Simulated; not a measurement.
AuCl (SMILES [Cl][Au]), singlet, at a GFN2-xTB geometry (such geometries of metal compounds can be far from the true shape) (core potentials on Au), atoms displaced at random by about 0.05 Å a coordinate.

Here is a job for the program.
Input:
```yaml
crystal:
  periodic: [false, false, false]
  atoms:
    - {symbol: Au, position_ang: [0.03917683, 0.07031301, -0.37828285]}
    - {symbol: Cl, position_ang: [-0.11268740, 0.07229508, 1.83456184]}
basis:
  gaussian:
    orbitals: def2-SVP
hamiltonian:
  xc: pbe
relax: {}
```

Question: What does this run give for the Mulliken (on the basis functions themselves) charges in atom order, total energy at the end of the optimisation, number of basis functions, dipole moment?

Answer: 
The Mulliken (on the basis functions themselves) charges in atom order is Au1 0.18, Cl2 -0.18 and the total energy at the end of the optimisation is -595.6458 Eh. The number of basis functions is 50. The dipole moment is 2.89 D.
